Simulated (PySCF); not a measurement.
C$_{2}$H$_{5}$Zn, charge +1, singlet, geometry from GFN2-xTB (such geometries of metal compounds can be far from the true shape).

Input for PySCF:
```python
from pyscf import gto, scf, dft, tdscf

mol = gto.Mole()
mol.atom = '''
    Zn    0.46399101    0.64147567    0.48256931
    C    -0.09640444   -1.12394308   -0.51881144
    C    -1.44585596   -1.04015037   -1.09867530
    H     0.01070717   -1.83332883    0.30507646
    H     0.71761962   -1.17827223   -1.24538248
    H    -1.54427326   -0.29388523   -1.88801876
    H    -2.24132020   -0.93980002   -0.35919767
    H    -1.60890132   -2.01442317   -1.58463633
'''
mol.basis = '6-31g'
mol.charge = 1
mol.verbose = 4
mol.build()

mf = dft.RKS(mol)
mf.xc = 'm062x'
mf.kernel()
td = mf.TDDFT()
td.nstates = 5
td.kernel()
td.analyze()
```

### Question
What does this run give for the nuclear repulsion energy, lowest excitation energy found, number of basis functions, HOMO energy, total energy, HOMO-LUMO gap?

### Answer

```yaml
nuclear_repulsion_energy: 140.6760 Eh
lowest_excitation_energy_found: 4.05 eV
number_of_basis_functions: 55
HOMO energy: -14.04 eV
total_energy: -1857.897278 Ha
HOMO-LUMO gap: 5.93 eV
```

### Question
Roughly what does it cost on one core?

### Answer
around 4 core-minutes (rough).
